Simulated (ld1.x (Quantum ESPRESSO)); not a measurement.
## curium (Cm): TM pseudisation with PBE, scalar-relativistic reference atom.

ld1.x (Quantum ESPRESSO) 7.5 input, shortened:

```
&input
   title='Cm', zed=96., rel=1, dft='PBE', iswitch=3,
   config='[Rn] 5f7 6d1 7s2 7p0'
 /
 &inputp
   pseudotype=2, tm=.true., lloc=1,
   nlcc=.false.
 /
4
6S  1  0   2.00   0.00  2.40  2.40  0.0
6D  3  2   1.00   0.00  3.55  3.55  0.0
5F  4  3   7.00   0.00  1.45  1.45  0.0
6P  2  1   6.00   0.00  1.60  1.60  0.0
 &test
   configts(1)='5f7 6s2 6p6 6d1 7s2 7p0'
 /
```

Occupied shells without a wave of their own: 7s. They enter only through the test configuration that unscreens the potential.

(1) Estimate the cutoffs (Ry, on a coarse ladder) from which the occupation-weighted sum of valence levels, in a spherical-Bessel basis at the reference potential, stays within 10 and 1 mRy of its value at 400 Ry.

(2) What does a ghost test show?

(3) Which valence shell sets the plane-wave cutoff?

## Answers

(1) 140 Ry and 160 Ry.

(2) No extra level below or beside the all-electron valence levels (s, d, f, p tested).

(3) 5f: its level needs 140 Ry to come within 1 mRy, against 60 Ry for 6p.

Its largest configuration-test error is -2855 meV (5f7 6s2 6p6 6d0 7s0 7p0), which is poor. 1 of 7 tests not solved or not reliable. Not counted: 5f7 6s2 6p6 6d1 7s0 7p2 (pseudo-atom not self-consistent, printed error -2456 eV).

The run behind this needed 4.3 s of wall time on one thread (processor not recorded).
